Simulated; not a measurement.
All-electron atom: He+ in 1s0.5 2s0.5 (fractional occupations, a model configuration).

Calculated with a radial shooting solver on a logarithmic mesh with Libxc functionals: Dirac Kohn-Sham, exchange-only LDA, spin-unpolarised, spherical densities, finite nucleus; Gaussian nuclear charge, rms radius 1.6755 fm.

Energy parts (hartree):
total: -1.18155
kinetic: 1.18168
electron-nucleus: -2.42749
Hartree: 0.28129
exchange: -0.21703

Orbitals (lengths in bohr, moments of r in powers of bohr; <r^-3> diverges for s and p1/2):
[
 {"orbital": "1s1/2", "occ.": "0.5", "eigenvalue (hartree)": "-1.65245", "<r^2>": "0.7626", "<r>": "0.7539", "<r^-3>": "-", "small-component weight": "5.33e-05"},
 {"orbital": "2s1/2", "occ.": "0.5", "eigenvalue (hartree)": "-0.29274", "<r^2>": "13.51", "<r>": "3.404", "<r^-3>": "-", "small-component weight": "9.64e-06"},
 {"orbital": "2p1/2", "occ.": "0", "eigenvalue (hartree)": "-0.26274", "<r^2>": "11.23", "<r>": "3.048", "<r^-3>": "-", "small-component weight": "9.20e-06"},
 {"orbital": "2p3/2", "occ.": "0", "eigenvalue (hartree)": "-0.26273", "<r^2>": "11.23", "<r>": "3.048", "<r^-3>": "0.2068", "small-component weight": "9.20e-06"}
]

The highest occupied level is 2s1/2 at -7.966 eV. Summed over all electrons, <r^2> = 7.139 bohr^2, which gives a Langevin (diamagnetic) susceptibility term of -5.65 x 10^-6 cm^3/mol.

Timing: the run behind this took 0.03 s of wall time on one thread of Arm Neoverse V2. The host was shared with other jobs, which can slow a run.
